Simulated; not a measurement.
Reactions of `C[SiH2]BBr`.

Computed with an electronic-structure code on PBE0-D4/def2-TZVP structures; ΔE is electronic, products minus reactants. CBS: MP2 limit from def2 TZ/QZ plus the TZ coupled-cluster correction, frozen cores. This one scheme is used for every species. Functionals use def2-TZVPP. For Br outer-core shells are correlated without core-valence functions, which leaves a few kJ/mol of doubt a bond. Scalar relativity is left out up to krypton. Each species was taken in one conformer, which may not be the lowest.

| reaction | CCSD(T)/CBS(def2) (kJ/mol) |
| --- | --- |
| `C[SiH2]BBr` + `CNP` → `C[SiH2]P` + `CNBBr` | ? |
| `C[SiH2]BBr` + `BOC` → `CO[SiH2]C` + `BBBr` | 49 |
| `C[SiH2]BBr` + `Br[SiH](Br)Br` → `B[SiH2]C` + `Br[Si](Br)(Br)Br` | 16 |
| `C[SiH2]BBr` + `C=[CH][AlH][CH3]` → `[CH3][AlH][SiH2]C` + `C=CBBr` | ? |
| `C[SiH2]BBr` + `OC(O)F` → `FBBr` + `C[SiH2]C(O)O` | -155 |
| `C[SiH2]BBr` + `C#CSS` → `C#CSS[SiH2]C` + `BBr` | ? |
| `C[SiH2]BBr` + CH₃OH → `COBBr` + `C[SiH3]` | -161 |
| `C[SiH2]BBr` + HBr → `BrBBr` + `C[SiH3]` | -95 |
| `C[SiH2]BBr` + `Cl[SiH]1CO1` → `C[SiH2]BCl` + `Br[SiH]1CO1` | 0 |
| `C[SiH2]BBr` + `FCS` → `C[SiH2]SCF` + `BBr` | -76 |

(1) Fill in the missing values. (An estimate is asked.)

Largest T1 diagnostic: 0.014, for `BOC`.

Answers

(1) Computed: `C[SiH2]BBr` + `CNP` → `C[SiH2]P` + `CNBBr`: -211.3 kJ/mol; `C[SiH2]BBr` + `C=[CH][AlH][CH3]` → `[CH3][AlH][SiH2]C` + `C=CBBr`: -35.3 kJ/mol; `C[SiH2]BBr` + `C#CSS` → `C#CSS[SiH2]C` + `BBr`: -79.6 kJ/mol.

Wall-clock times of runs on species here: PBE0-D4/def2-TZVP vibrational analysis (25 runs), 3.5 s to 2.9 min each. They ran on 2 to 4 threads of various AMD EPYC, Arm Neoverse and Intel Xeon processors (where recorded), plus one NVIDIA H100 GPU for one of the runs. Some shared hosts and GPUs; development build.
